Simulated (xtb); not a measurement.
xtb input (GFN2-xTB):

```bash
xtb mol.xyz --gfn 2 --sp --chrg 1 --uhf 1
```
mol.xyz:
```
2

Ga    -0.00000000    -0.00000000    -0.05077840
H      0.00000000     0.00000000     1.57413054
```

End of the output:

```
         :::::::::::::::::::::::::::::::::::::::::::::::::::::
         ::                     SUMMARY                     ::
         :::::::::::::::::::::::::::::::::::::::::::::::::::::
         :: total energy              -1.192376873277 Eh    ::
         :: gradient norm              0.033279286234 Eh/a0 ::
         :: HOMO-LUMO gap              5.114117327083 eV    ::
         ::.................................................::
         :: SCC energy                -1.194696074599 Eh    ::
         :: -> isotropic ES            0.136333510692 Eh    ::
         :: -> anisotropic ES         -0.002424678424 Eh    ::
         :: -> anisotropic XC          0.000196681690 Eh    ::
         :: -> dispersion             -0.000149484570 Eh    ::
         :: repulsion energy           0.002319201322 Eh    ::
         :: add. restraining           0.000000000000 Eh    ::
         :: total charge               1.000000000000 e     ::
         :::::::::::::::::::::::::::::::::::::::::::::::::::::

           -------------------------------------------------
          |                Property Printout                |
           -------------------------------------------------

    * Orbital Energies and Occupations

         #    Occupation            Energy/Eh            Energy/eV
      -------------------------------------------------------------
         1        2.0000           -0.8013154             -21.8049
         2        1.0000           -0.6340491             -17.2534 (HOMO)
         3                         -0.4461087             -12.1392 (LUMO)
         4                         -0.4461087             -12.1392
         5                         -0.3656888              -9.9509
         6                         -0.2910876              -7.9209
         7                         -0.2910876              -7.9209
         8                         -0.2829716              -7.7000
         9                         -0.2829716              -7.7000
        10                          0.5122158              13.9381
      -------------------------------------------------------------
                  HL-Gap            0.1879404 Eh            5.1141 eV
             Fermi-level           -0.6288806 Eh          -17.1127 eV

     #   Z          covCN         q      C6AA      α(0)
     1  31 Ga       0.877     0.830   300.669    44.347
     2   1 H        0.877     0.170     1.267     1.762

 Mol. C6AA /au·bohr⁶  :        337.276135
 Mol. C8AA /au·bohr⁸  :      35118.773468
 Mol. α(0) /au        :         46.109004

Wiberg/Mayer (AO) data.
largest (>0.10) Wiberg bond orders for each atom

 ---------------------------------------------------------------------------
     #   Z sym  total        # sym  WBO       # sym  WBO       # sym  WBO
 ---------------------------------------------------------------------------
     1  31 Ga   0.693 --     2 H    0.693
     2   1 H    0.693 --     1 Ga   0.693
Note: The following floating-point exceptions are signalling: IEEE_DENORMAL
normal termination of xtb
 ---------------------------------------------------------------------------

Topologies differ in total number of bonds
Writing topology from bond orders to xtbtopo.mol

molecular dipole:
                 x           y           z       tot (Debye)
 q only:        0.000       0.000       0.428
   full:       -0.000      -0.000       0.218       0.555
molecular quadrupole (traceless):
                xx          xy          yy          xz          yz          zz
 q only:       -0.758       0.000      -0.758       0.000       0.000       1.516
  q+dip:       -0.961       0.000      -0.961       0.000      -0.000       1.923
   full:       -0.027       0.000      -0.027       0.000      -0.000       0.054

           -------------------------------------------------
          | TOTAL ENERGY               -1.192376873277 Eh   |
          | GRADIENT NORM               0.033279286234 Eh/α |
          | HOMO-LUMO GAP               5.114117327083 eV   |
           -------------------------------------------------

------------------------------------------------------------------------
------------------------------------------------------------------------
 total:
 SCF:
```
